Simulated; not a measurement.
## A barrier at the coupled-cluster level

Start structure (C₂H₈BFO, closed shell), relaxed at PBE0-D4/def2-TZVP:

```xyz
13
angstrom
B -0.2675 0.2918 -0.1005
F -1.0663 0.9703 -0.9979
C 1.0478 1.0563 0.3389
C -1.0406 -0.6660 0.8957
H 0.8426 -0.4358 -2.0102
O 0.4475 -0.9654 -1.3075
H 1.5480 1.5622 -0.4942
H 1.7723 0.4046 0.8330
H 0.7795 1.8392 1.0566
H -1.5217 -0.0583 1.6697
H -0.3791 -1.3694 1.4071
H -1.8414 -1.2339 0.4096
H -0.3212 -1.3957 -1.7002
```

The step: C₂H₆BF ([CH3][B]([CH3])[F]) + H₂O → C₂H₇BO ([CH3][B]([CH3])[OH]) + HF; bonds formed: B1–O6, F2–H5; bonds broken: B1–F2, H5–O6. Computed with an electronic-structure code (basis: def2-TZVPP and def2-QZVPP); correlated methods freeze the cores. Extrapolation: Hartree–Fock as exp(−7.88 √X), correlation as X^−2.97. Energies below are by CCSD(T) at an estimated basis limit (MP2 extrapolated from triple and quadruple zeta, plus CCSD(T) − MP2 in triple zeta).

(1) What are the electronic barrier and the energy of the step, from the start structure to the end structure? (Judge from chemistry; the value comes from the calculation.)

T1 diagnostic: at most 0.012.

Results:

(1) By the calculation: Barrier 87.6 kJ/mol; step energy -9.8 kJ/mol (downhill); reverse barrier, their difference, 97.3 kJ/mol. Barrier and step energy count from the start structure, the reverse barrier from the end structure.

The saddle point: One imaginary mode of 870i cm⁻¹.
```tsv
pair	start (Å)	saddle (Å)	end (Å)
B1–O6	1.88	1.53	1.38
F2–H5	2.58	1.13	0.94
B1–F2	1.38	1.72	3.57
H5–O6	0.96	1.24	1.67
```

Zero-point energy (harmonic, PBE0-D4): ZPE is 276.3 kJ/mol at the start and 269.4 kJ/mol at the saddle, so the barrier goes from 87.6 to 80.7 kJ/mol.

The step is the kind of ligand exchange by which a precursor binds to a hydroxyl group, or is hydrolysed, in atomic layer deposition of oxides.

Labels in which every atom is bracketed show which atoms are joined, not bond orders.

For scale, one of the runs: CCSD(T)/def2-TZVPP, 267 basis functions, launched by `dft run in.yaml --threads 8 --pin off --events-out ev --progress --plain --max-ram 19148MiB`. The run took 61 s on 8 CPU threads of a Oxide Virtual Turin-like (shared host), with 7.4 GiB of host memory at its peak.
